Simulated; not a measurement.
Isolated molecules relaxed with PBE0-D4/def2-TZVP; ΔE leaves out vibrations. CBS: MP2 limit from def2 TZ/QZ plus the TZ coupled-cluster correction, frozen cores. This one scheme is used for every species. DFT in def2-TZVPP. B3LYP here is the variant with VWN-RPA as its local correlation; programs differ in this. Each species was taken in one conformer, which may not be the lowest.

`FCC(F)CF` + `OBF` → `FBOCF` + `FCCF`  (substitution at a C–C bond)

Question: Is it downhill or uphill in electronic energy at CCSD(T)/CBS, and by how much? (An estimate is asked.)

Answer: the program gave: Uphill: ΔE = +8.9 kcal/mol.

Question: What do these levels give: LDA (SPW92), B3LYP-D4, B2PLYP, BLYP, B3LYP, BHLYP, CAM-B3LYP, HF/def2-SVP, HF/def2-TZVPP, CCSD/def2-TZVPP, SCS-MP2/def2-QZVPP, MP2/CBS(def2)? (Estimate.)

Answer: Computed: LDA (SPW92) 8.6, B3LYP-D4 7.2, B2PLYP 7.4, BLYP 6.1, B3LYP 6.6, BHLYP 6.8, CAM-B3LYP 7.1, HF/def2-SVP 5.6, HF/def2-TZVPP 5.4, CCSD/def2-TZVPP 8.2, SCS-MP2/def2-QZVPP 8.3, MP2/CBS(def2) 9.6 kcal/mol.

Largest T1 diagnostic among the species: 0.013.

In def2-TZVPP, CCSD(T) changes the Hartree–Fock value by +2.9 kcal/mol (the triples alone add +0.2 kcal/mol) and MP2 changes it by +3.6 kcal/mol. Leaving LDA and LC-ωPBE aside and taking each functional with its dispersion term where it has one, the values, not all of them listed here, spread over 1.5 kcal/mol, from BLYP-D4 to ωB97M-V. LDA lies +1.2 kcal/mol from PBE without D4.

Wall-clock times of runs on species here (5 to 11 atoms): BLYP-D4/def2-TZVPP single point (4 runs), 1.2 to 3.4 s each; CCSD(T)/def2-SVP single point (4 runs), 1.1 to 7.5 s each; PBE0-D4/def2-TZVP relaxation (4 runs), 5.5 to 43 s each; CCSD(T)/def2-TZVPP single point (4 runs), 9.5 s to 4 min each. They ran on 2 to 4 threads of Arm Neoverse N1 or Arm Neoverse V2 (where recorded). Some hosts were shared with other jobs. The program was a development build.
